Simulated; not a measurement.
Species: the tantalum ion Ta53+. Configuration: [Ar] 3d2 (the NIST ground configuration). Calculated with a radial shooting solver on a logarithmic mesh with Libxc functionals: Dirac Kohn-Sham, PBE, spin-unpolarised, spherical densities, finite nucleus; open shells fill j = l - 1/2 first; Fermi nuclear charge, rms radius 5.3507 fm.

Spin-orbit splittings of the eigenvalues, e(l+1/2) - e(l-1/2), with zeta = 2 splitting/(2l+1) and mean radii in bohr:

shell  occ.  splitting (eV)  zeta (eV)  <r> j=l-1/2  <r> j=l+1/2
2p        6            1287      858.2      0.06439      0.07205
3p        6           321.6      214.4       0.1815       0.1934
3d        2           74.49      29.80       0.1666       0.1703

Time and hardware: the calculation behind this took 0.06 s (wall time) on one thread (processor not recorded).
